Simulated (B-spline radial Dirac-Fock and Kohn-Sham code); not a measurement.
## Core and valence levels of Es¹⁰⁺

System: Es¹⁰⁺, [Xe] 4f14 5d10 5f7 6s2 6p2; nuclear rms radius 5.8505 fm (A = 252).

Input file task.json (cfg lists n, l and occupation; rrms is the nuclear radius in fm):

```json
{"items": [{
  "Z": 99,
  "q": 10,
  "cfg": [[1, 0, 2], [2, 0, 2], [2, 1, 6], [3, 0, 2], [3, 1, 6], [3, 2, 10], [4, 0, 2], [4, 1, 6], [4, 2, 10], [4, 3, 14], [5, 0, 2], [5, 1, 6], [5, 2, 10], [5, 3, 7], [6, 0, 2], [6, 1, 2]],
  "A": 252,
  "rrms": 5.8505,
  "do": ["binding"]
}]}
```

Launch: `python xray_run.py task.json out`

These are calculated numbers from a radial finite-basis atomic code; the model is relaxed Dirac-Fock hole states (ΔSCF) with Breit and QED corrections and a finite nucleus. The model has no electron correlation. Energies are counted from the vacuum level.

All terms are in eV, carry their sign (relaxation lowers the binding energy) and add up to the binding energy; ⟨r⟩ is the mean radius of the orbital in the initial state.

```
subshell  −ε (Koopmans)  relaxation    Breit  self-energy  vacuum polarisation  binding energy  ⟨r⟩ (bohr)
      1s       139634.0     -108.25  -622.21      -463.36               129.65        138569.8       0.012
      2s        27170.8      -63.29   -80.41       -79.88                21.86         26969.1       0.050
   2p1/2        26251.0      -69.73  -133.33       -10.17                 3.38         26041.1       0.040
   2p3/2        20696.4      -62.00   -66.68        -7.45                -0.62         20559.7       0.052
      3s         7230.6      -34.79   -16.47       -18.78                 5.18          7165.7       0.131
   3p1/2         6809.9      -36.61   -27.62        -2.90                 0.89          6743.6       0.123
   3p3/2         5493.8      -32.36   -12.92        -2.04                -0.20          5446.3       0.143
   3d3/2         4843.4      -36.36   -11.88         1.11                -0.22          4796.1       0.123
   3d5/2         4590.4      -35.03    -7.90         0.49                -0.21          4547.7       0.129
      4s         2087.3      -15.15    -3.99        -5.14                 1.43          2064.5       0.284
   4p1/2         1891.8      -15.42    -6.79        -0.70                 0.23          1869.1       0.281
   4p3/2         1531.9      -13.24    -2.72        -0.47                -0.07          1515.4       0.318
   4d3/2         1224.3      -13.68    -2.15         0.34                -0.07          1208.7       0.312
   4d5/2         1159.6      -13.06    -1.17         0.19                -0.07          1145.5       0.323
   4f5/2          753.9      -14.24    -0.22         0.32                -0.06           739.7       0.307
   4f7/2          736.3      -13.91     0.22         0.26                -0.05           722.8       0.312
      5s          618.1       -4.94    -0.99        -1.35                 0.38           611.2       0.581
   5p1/2          535.3       -4.74    -1.62        -0.15                 0.05           528.8       0.599
   5p3/2          442.8       -3.72    -0.57        -0.09                -0.03           438.4       0.674
   5d3/2          318.2       -3.18    -0.35         0.10                -0.02           314.8       0.731
   5d5/2          304.0       -2.91    -0.13         0.07                -0.02           301.0       0.756
      5f          165.6       -1.74     0.10         0.06                -0.01           164.0       0.944
      6s          210.0       -0.74    -0.25        -0.35                 0.10           208.8       1.180
      6p          168.8       -0.46    -0.22        -0.02                 0.00           168.1       1.405
```

For the deepest level, K (1s), the Breit terms make up -0.449 % of the binding energy, QED -0.241 % and orbital relaxation -0.078 %.

Going to the tabulated ground configuration of the next ion removes an electron from O6,7 (5f), computed at 164.0 eV. NIST lists 180 ± 9 eV as the ionisation energy of this species (theoretical), +16.03 eV from the computed value. Where a p, d or f shell is open in either ion the computed value averages over both j values and all terms, while the table refers to the lowest levels; that difference holds spin-orbit splitting (largest in heavy or highly charged ions), term energies where several electrons share open shells, and correlation, and it can reach 10 % or more.
